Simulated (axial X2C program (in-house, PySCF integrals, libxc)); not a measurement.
# Levels of LvF by electron attachment to LvF⁺ (EOM-EA-CCSD)

Calculated with an in-house all-electron X2C program for linear molecules (integrals from PySCF): two-component X2C with atomic mean-field Coulomb and Gaunt terms, Gaussian nuclei, basis Lv dyall-acv3z, F dyall-av3z with contracted cores.

R = 2.260 Å (near the PBE0 minimum at charge 0 of the determinant lowest at the starting distance; the state shown can have its own minimum elsewhere).

Hartree–Fock spinors of LvF⁺ (one of each Kramers pair; a window near the gap, which can cut inner shells):

| ω | occupied | ε (eV) | character |
| --- | --- | --- | --- |
| 1/2 | yes | -22.89 | 80% Lv p, 18% F p |
| 1/2 | yes | -19.06 | 94% F p, 3% Lv p, 2% Lv f |
| 3/2 | yes | -18.96 | 95% F p |
| 1/2 | yes | -18.28 | 73% F p, 22% Lv p |
| 3/2 | no | -6.38 | 92% Lv p, 4% F p, 3% Lv d |
| 1/2 | no | -5.36 | 73% Lv p, 11% Lv s, 6% F p |
| 1/2 | no | -3.37 | 72% Lv s, 16% Lv p, 7% Lv d |
| 1/2 | no | -2.46 | 72% Lv p, 21% Lv d, 5% Lv s |
| 3/2 | no | -1.95 | 90% Lv p, 9% Lv d |
| 1/2 | no | -1.78 | 81% Lv p, 15% Lv d |

Levels of LvF obtained by attaching an electron to LvF⁺:

```json
{"Ω": "3/2", "binding energy (eV)": "6.902", "above lowest (cm⁻¹)": "0", "attached spinor": "92% Lv pπ", "one-particle weight": "0.98"}
{"Ω": "1/2", "binding energy (eV)": "5.777", "above lowest (cm⁻¹)": "9080", "attached spinor": "55% Lv pσ, 19% Lv pπ, 9% Lv sσ", "one-particle weight": "0.98"}
{"Ω": "1/2", "binding energy (eV)": "3.599", "above lowest (cm⁻¹)": "26640", "attached spinor": "76% Lv sσ, 6% Lv pπ", "one-particle weight": "0.99"}
{"Ω": "1/2", "binding energy (eV)": "2.566", "above lowest (cm⁻¹)": "34977", "attached spinor": "61% Lv pπ, 13% Lv pσ, 10% Lv dπ", "one-particle weight": "0.99"}
{"Ω": "3/2", "binding energy (eV)": "2.023", "above lowest (cm⁻¹)": "39351", "attached spinor": "89% Lv pπ, 10% Lv dπ", "one-particle weight": "1.00"}
{"Ω": "1/2", "binding energy (eV)": "1.868", "above lowest (cm⁻¹)": "40601", "attached spinor": "60% Lv pσ, 20% Lv pπ, 15% Lv dσ", "one-particle weight": "0.99"}
{"Ω": "3/2", "binding energy (eV)": "1.727", "above lowest (cm⁻¹)": "41742", "attached spinor": "98% Lv dδ", "one-particle weight": "0.99"}
{"Ω": "5/2", "binding energy (eV)": "1.519", "above lowest (cm⁻¹)": "43423", "attached spinor": "100% Lv dδ", "one-particle weight": "0.99"}
{"Ω": "1/2", "binding energy (eV)": "1.251", "above lowest (cm⁻¹)": "45578", "attached spinor": "78% Lv dπ, 15% Lv pπ", "one-particle weight": "0.99"}
{"Ω": "3/2", "binding energy (eV)": "1.181", "above lowest (cm⁻¹)": "46147", "attached spinor": "82% Lv dπ, 10% Lv pπ", "one-particle weight": "0.99"}
```

This point took 19 s on 1 thread of Intel(R) Xeon(R) Processor @ 2.30GHz, on a shared host.

Reference electrons by ω block (each with its −ω partner): 1/2: 34, 3/2: 18, 5/2: 8, 7/2: 2. 12 electrons of LvF⁺ correlated (inner shells frozen), 92 natural virtual spinors (a truncated set); levels can be off by some tenths of an eV. Roots sought by Ω: (1/2: 5, 3/2: 4, 5/2: 2, 7/2: 1); rows need 60 % one-particle weight and stop where some Ω has no more roots. Missing are any skipped roots, higher Ω and states of a further excitation; these come out far too high here and may in truth be low or lowest. T1 of the reference 0.027 (Lee–Taylor). The reference was not checked to be the lowest state of its species. Number of frozen shells: Lv 6 s, 5 p, 4 d, 2 f; F 1 s. Large amplitudes in the reference (orbital relaxation or multireference character) lower the reliability.
